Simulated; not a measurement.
Reaction (isomerisation): `BCC(C)N` → `CBC(C)N`

Program: an electronic-structure code. Geometries: PBE0-D4/def2-TZVP. ΔE: electronic, gas phase. CCSD(T)/CBS adds triple-zeta CCSD(T) − MP2 to the extrapolated MP2 energy (def2 sets, frozen cores). One conformer a species, not always the lowest.

| species | MP2/def2-QZVPP energy (Eh) |
| --- | --- |
| `BCC(C)N` | -199.52227 |
| `CBC(C)N` | -199.53595 |

Question: Work out ΔE.

Answer: ΔE = (-199.53595) − (-199.52227) = -0.01368 Eh = -8.6 kcal/mol. CCSD(T)/CBS gives -8.6 kcal/mol.

Largest T1 diagnostic among the species: 0.010.

Wall times of runs on species here: PBE0-D4/def2-TZVP relaxation (2 runs), 33 to 53 s each. They ran on 4 threads of Arm Neoverse V1. Shared hosts; development build.
